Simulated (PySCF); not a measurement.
# Ionisation energy of Hs⁸⁷⁺ by level of theory

Hs⁸⁷⁺ [Ar] 3d3 [3d3/2^3, M_J = 3/2] → Hs⁸⁸⁺ [Ar] 3d2 [3d3/2^2, M_J = 2], as a difference of total energies. All numbers are calculated (PySCF 2.14, the two-component X2C-1e Hamiltonian, in an even-tempered Gaussian basis (14 s from 39 bohr⁻², ratio 2.8; 13 p from 51 bohr⁻², ratio 2.8; 8 d from 51 bohr⁻², ratio 2.8; 3 f from 160 bohr⁻², ratio 3)). Correlated levels: [Ne] frozen; the 58 highest virtual spinors dropped. "Screened" scales the spin-orbit matrix elements by Boettger's factors to mimic the two-electron term; Breit and QED terms are absent.

```csv
method,ionisation energy (eV)
GHF (spin-free),12901.4
GMP2 (spin-free),12901.3
GHF (screened spin-orbit),13138.6
GMP2 (screened spin-orbit),13139.6
```

Breit and QED terms and the two-electron picture change are absent.

The spin-free rows relax to the high-spin LS determinant and lack the spin-orbit shift.

The labels give the starting determinants; with spin-orbit coupling the two ends relaxed to ⟨J²⟩ = 3.75, ⟨L²⟩ = 7.66, ⟨S²⟩ = 2.33 and ⟨J²⟩ = 6.00, ⟨L²⟩ = 10.27, ⟨S²⟩ = 1.81.

For comparison: 13130 ± 250 eV (theoretical estimate listed by NIST; NIST Atomic Spectra Database, ionization energies).
